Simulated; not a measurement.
Reaction (redistribution): `[NH2][In]([NH2])[Br]` + `C=NB(O)F` → `[NH2][In]([NH2])[OH]` + `C=NB(F)Br`

Isolated molecules relaxed with PBE0-D4/def2-TZVP; ΔE leaves out vibrations. CCSD(T)/CBS is the MP2 limit (def2-TZVPP, def2-QZVPP) plus CCSD(T) − MP2 in def2-TZVPP, frozen cores. Functionals use def2-TZVPP. B3LYP here is the variant with VWN-RPA as its local correlation; programs differ in this. Elements past krypton have def2 core potentials. For Br, In outer-core shells are correlated without core-valence functions, which leaves a few kJ/mol of doubt a bond. Scalar relativity is left out up to krypton. One conformer a species, not always the lowest.

```
             level  ΔE (kJ/mol)
       LDA (SPW92)        157.1
           BLYP-D4        151.5
            B97M-V        165.6
          B3LYP-D4        164.3
              PBE0        167.0
     CCSD/def2-SVP        187.4
SCS-MP2/def2-TZVPP        162.6
SCS-MP2/def2-QZVPP        161.2
```

(1) What does CCSD(T)/CBS give? (Estimate.)

Largest T1 diagnostic among the species: 0.015.

Results:

(1) Computed: +162.2 kJ/mol. The listed levels differ from it by -5.1, -10.7, 3.4, 2.1, 4.8, 25.2, 0.4, -1.0 kJ/mol.

From r2SCAN to r2SCAN0 (25 % exact exchange), in def2-TZVPP and without D4, ΔE moves by +10.6 kJ/mol. Leaving LDA and LC-ωPBE aside and taking each functional with its dispersion term where it has one, the values, not all of them listed here, spread over 32.5 kJ/mol, from revPBE-D4 to BHLYP-D4. LDA lies +4.7 kJ/mol from PBE without D4.

CCSD(T)/CBS has its own doubt, a few kJ/mol and more with outer-core shells, so smaller differences from it don't rank the levels.

Wall times of runs on species here (7 to 9 atoms): BLYP-D4/def2-TZVPP single point (4 runs), 1.1 to 8.5 s each; BHLYP-D4/def2-TZVPP single point (4 runs), 1.6 to 13 s each; B97M-V/def2-TZVPP single point (4 runs), 3.5 to 22 s each; PBE0-D4/def2-TZVP vibrational analysis (4 runs), 78 s to 7.2 min each. They ran on 2 to 4 threads of AMD EPYC or Arm Neoverse V1 (where recorded). Some hosts were shared with other jobs. The program was a development build.
